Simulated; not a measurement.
Two structures of CH8AlNO, singlet, reached by relaxing down either side of one saddle point (PBE0-D4/def2-TZVP). Energies are electronic, without zero-point energy. Program: an electronic-structure code. Basis: def2-TZVPP and def2-QZVPP. Cores are frozen in the correlated methods. Extrapolation: Hartree–Fock as exp(−7.88 √X), correlation as X^−2.97. First:

Al1  (0.030, -0.221, -0.576)
H2  (1.034, -0.300, -1.829)
C3  (0.513, -0.958, 1.186)
N4  (-1.708, -0.213, -0.985)
H5  (1.354, 1.925, -0.757)
O6  (0.605, 1.722, -0.184)
H7  (1.563, -0.792, 1.449)
H8  (-0.098, -0.540, 1.996)
H9  (0.356, -2.041, 1.213)
H10  (-2.457, -0.383, -0.335)
H11  (-2.084, -0.049, -1.905)
H12  (0.892, 1.850, 0.727)
(Å)

Second:

```
12
angstrom
Al -0.3814 0.3729 0.1408
H 1.6261 -0.2802 -1.8112
C 0.4656 -0.9282 1.3156
N -1.7502 -0.0544 -0.8888
H 1.6681 0.4591 -1.7003
O 0.0798 2.0128 0.0759
H 1.5558 -0.8426 1.2949
H 0.1543 -0.7870 2.3555
H 0.2084 -1.9540 1.0377
H -2.1534 -0.9732 -0.9595
H -2.2382 0.5911 -1.4876
H 0.7652 2.3838 0.6269
```

Task: Which bonds change from the first to the second?

Result: CH₆AlN ([CH3][AlH][NH2]) + H₂O → CH₆AlNO ([CH3][Al]([NH2])[OH]) + H₂; bonds formed: H2–H5; dative contacts that become bonds: Al1–O6; bonds broken: Al1–H2, H5–O6.

Task: Give the saddle point's structure and its height above each. (Judge from chemistry; the value comes from the calculation.)

Result: The calculation gives: 0.627 eV above the first and 1.250 eV above the second (CCSD(T) at an estimated basis limit (MP2 extrapolated from triple and quadruple zeta, plus CCSD(T) − MP2 in triple zeta)).
```
12
angstrom
Al -0.0773 0.0277 -0.2800
H 1.2050 0.1480 -1.5105
C 0.4990 -1.0014 1.2708
N -1.7074 -0.1496 -0.9523
H 1.1480 1.1364 -1.0445
O 0.5112 1.8142 -0.2957
H 1.5771 -0.9250 1.4409
H -0.0018 -0.6599 2.1831
H 0.2663 -2.0649 1.1601
H -2.3390 -0.8922 -0.7025
H -2.0920 0.3888 -1.7105
H 1.0108 2.1780 0.4411
```

No T1 diagnostic of these runs exceeds 0.012.

The step is the kind of ligand exchange by which a precursor binds to a hydroxyl group, or is hydrolysed, in atomic layer deposition of oxides.

Labels in which every atom is bracketed show which atoms are joined, not bond orders.

For scale, one of the runs: CCSD(T)/def2-TZVPP, 247 basis functions, launched by `dft run in.yaml --threads 4 --pin off --events-out ev --progress --plain --max-ram 9574MiB`. Time: 2.7 min of wall clock on 4 CPU threads of an Arm Neoverse N1; the host was shared. Peak host memory: 5.1 GiB.
